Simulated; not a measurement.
Series CuX(AsH3): PBE-D4/def2-TZVP single points on relaxed structures, gas phase. Binding counts from free atoms in the multiplicity of their measured ground term, without zero-point energy. Singlets are spin-restricted. Names give formal oxidation states. A dash marks a value that wasn't run or was left out as unsound. The structures are stationary points that may keep the symmetry of their start. Remarks come from the PBE and PBE0 runs and from stability tests at other levels; not every state was tested. HOMO above LUMO (over both spins in singlets and doublets, within one spin in higher multiplets; at PBE or PBE0), or a gap under 0.15 eV within one spin, warns that the state may not be the lowest or that an electron is smeared out.

Q: Estimate the order by HOMO (eV), lowest first.
A. Cu(AsH3)(SiH3) (CuSiAsH6) (singlet)
B. Cu(AsH3)H (CuAsH4) (singlet)
C. Cu(AsH3)(SH) (CuAsH4S) (singlet)
D. Cu(AsH3)Ph (C6H8AsCu) (singlet)
E. Cu(AsH3)(NH2) (CuAsNH5) (singlet)
F. Cu(AsH3)(OMe) (CH6AsCuO) (singlet)
G. Cu(AsH3)(SeMe) (CH6AsCuSe) (singlet)
H. Cu(AsH3)(CN) (CH3AsCuN) (singlet)
I. Cu(AsH3)(OH) (CuAsOH4) (singlet)
J. Cu(AsH3)(vinyl) (C2H6AsCu) (singlet)

A: H (-6.21), A (-5.29), B (-5.04), D (-4.99), J (-4.90), I (-4.80), C (-4.67), F (-4.44), G (-4.25), E (-4.12).

In full:

| species | atoms | state | geometry | HOMO (eV) | LUMO (eV) | gap (eV) | vertical IE (eV) | vertical triplet (eV) | binding per atom (eV) | lowest of the spins relaxed | point group (within 0.1 Å) | remarks |
| --- | --- | --- | --- | --- | --- | --- | --- | --- | --- | --- | --- | --- |
| Cu(AsH3)H (CuAsH4) | 6 | singlet | B3LYP-D4/def2-TZVP | -5.04 | -1.40 | 3.64 | 8.46 | 4.37 | 2.22 | – | C3v | – |
| Cu(AsH3)(SH) (CuAsH4S) | 7 | singlet | B3LYP-D4/def2-SVP | -4.67 | -1.64 | 3.03 | 7.82 | 3.86 | 2.53 | – | – | – |
| Cu(AsH3)(CN) (CH3AsCuN) | 7 | singlet | B3LYP-D4/def2-SVP | -6.21 | -2.11 | 4.10 | 9.50 | 4.65 | 3.41 | – | – | – |
| Cu(AsH3)(OH) (CuAsOH4) | 7 | singlet | PBE-D4/def2-TZVP | -4.80 | -1.47 | 3.33 | 8.36 | 4.06 | 2.73 | – | – | – |
| Cu(AsH3)(NH2) (CuAsNH5) | 8 | singlet | PBE0-D4/def2-SVP | -4.12 | -1.31 | 2.80 | 7.40 | 3.55 | 2.71 | – | – | – |
| Cu(AsH3)(SiH3) (CuSiAsH6) | 9 | singlet | PBE0-D4/def2-SVP | -5.29 | -1.71 | 3.58 | 8.13 | 3.83 | 2.54 | – | C3 | – |
| Cu(AsH3)Me (CH6AsCu) | 9 | singlet | B3LYP-D4/def2-SVP | -4.80 | -1.31 | 3.49 | 7.93 | 4.13 | 2.96 | – | C3 | gap within one spin near zero at PBE or PBE0 (triplet) |
| Cu(AsH3)(vinyl) (C2H6AsCu) | 10 | singlet | PBE0-D4/def2-SVP | -4.90 | -1.49 | 3.42 | 7.88 | – | 3.34 | singlet, of singlet/triplet | – | – |
| Cu(AsH3)(SeMe) (CH6AsCuSe) | 10 | singlet | PBE-D4/def2-SVP | -4.25 | -1.72 | 2.53 | 7.12 | – | 2.99 | singlet, of singlet/triplet | – | – |
| Cu(AsH3)(OMe) (CH6AsCuO) | 10 | singlet | r2SCAN-D4/def2-SVP | -4.44 | -1.48 | 2.96 | 7.64 | 3.81 | 3.15 | – | – | – |
| Cu(AsH3)(SMe) (CH6AsCuS) | 10 | singlet | PBE0-D4/def2-SVP | -4.25 | -1.62 | 2.63 | 7.23 | 3.48 | 3.05 | – | – | gap within one spin near zero at PBE or PBE0 (triplet) |
| Cu(AsH3)(N(SiH3)2) (CuSi2AsNH9) | 14 | singlet | r2SCAN-D4/def2-SVP | -5.04 | -1.75 | 3.29 | 7.65 | – | 2.93 | singlet, of singlet/triplet | – | – |
| Cu(AsH3)Ph (C6H8AsCu) | 16 | singlet | r2SCAN-D4/def2-SVP | -4.99 | -1.57 | 3.42 | 7.63 | 3.70 | 4.37 | – | – | restricted SCF unstable in HF, gap within one spin near zero at PBE or PBE0 (+1 doublet), gap within one spin near zero at PBE or PBE0 (triplet) |

The gap (eV) runs from 2.53 (Cu(AsH3)(SeMe)) to 4.10 (Cu(AsH3)(CN)). The vertical IE (eV) runs from 7.12 (Cu(AsH3)(SeMe)) to 9.50 (Cu(AsH3)(CN)). The vertical triplet (eV) runs from 3.48 (Cu(AsH3)(SMe)) to 4.65 (Cu(AsH3)(CN)).

Time and hardware: 65 of the runs behind this (inputs of 6 to 16 atoms) needed 0.75 to 26 s of wall time each (median 4.6 s), on 2 to 4 threads of various AMD EPYC, Arm Neoverse and Intel Xeon processors, plus one NVIDIA H100 GPU for 5 of the runs. For example: PBE0-D4/def2-TZVP single point (13 runs, 6 to 16 atoms), 1.4 to 14 s each on 2 to 4 threads, plus one NVIDIA H100 GPU for one of the runs; PBE-D4/def2-TZVP single point (39 runs, 6 to 16 atoms), 0.75 to 20 s each on 2 to 4 threads, plus one NVIDIA H100 GPU for 3 of the runs; PBE-D4/def2-TZVP relaxation (7 atoms), 8 s on 4 threads; B3LYP-D4/def2-TZVP relaxation (6 atoms), 8.5 s on 4 threads; PBE0-D4/def2-SVP relaxation (4 runs, 8 to 10 atoms), 8.5 to 16 s each on 4 threads; r2SCAN-D4/def2-SVP relaxation (3 runs, 10 to 16 atoms), 18 to 26 s each on 2 to 4 threads, plus one NVIDIA H100 GPU for one of the runs. Launch command of the longest: `dft run in.yaml --threads 4 --pin off --events-out ev --progress --plain --max-ram 8704MiB`. This isn't a like-for-like benchmark. The hosts and some GPUs were shared, and the program was a development build.
